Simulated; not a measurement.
K+, configuration [Ar] (the NIST ground configuration).

All-electron calculation, Dirac Kohn-Sham, LDA (Slater exchange, Perdew-Wang correlation), spin-unpolarised, spherical densities, point nucleus. Program: a radial shooting solver on a logarithmic mesh with Libxc functionals.

Energy parts (eV):
total: -16337.717
kinetic: 16440.164
electron-nucleus: -38830.600
Hartree: 6914.840
exchange-correlation: -862.122

Orbitals (lengths in bohr, moments of r in powers of bohr; r(90%) holds 90 % of the orbital's charge):
orbital  occ.  eigenvalue (eV)  r(90%)   <1/r>
1s1/2       2        -3517.300   0.145   18.67
2s1/2       2        -358.4142   0.607   3.794
2p1/2       2        -288.1039   0.579   3.722
2p3/2       4        -285.2196   0.582   3.687
3s1/2       2         -41.3563    1.92   1.104
3p1/2       2         -25.1529    2.22  0.9673
3p3/2       4         -24.8793    2.23  0.9601

The highest occupied level is 3p3/2 at -24.879 eV. The density falls to 0.001 e/bohr^3 at r = 3.31 bohr. For comparison, the ionisation energy in NIST's Atomic Spectra Database is 31.625 eV (measured). In exact Kohn-Sham theory the highest level is minus the ionisation energy, but local and semilocal functionals leave it too shallow, through self-interaction and a potential that decays too fast; potentials with the right tail come closer. Summed over all electrons, <r^2> = 19.53 bohr^2, which gives a Langevin (diamagnetic) susceptibility term of -15.5 x 10^-6 cm^3/mol.

Run time: the run behind this needed 0.07 s on one thread (processor not recorded).
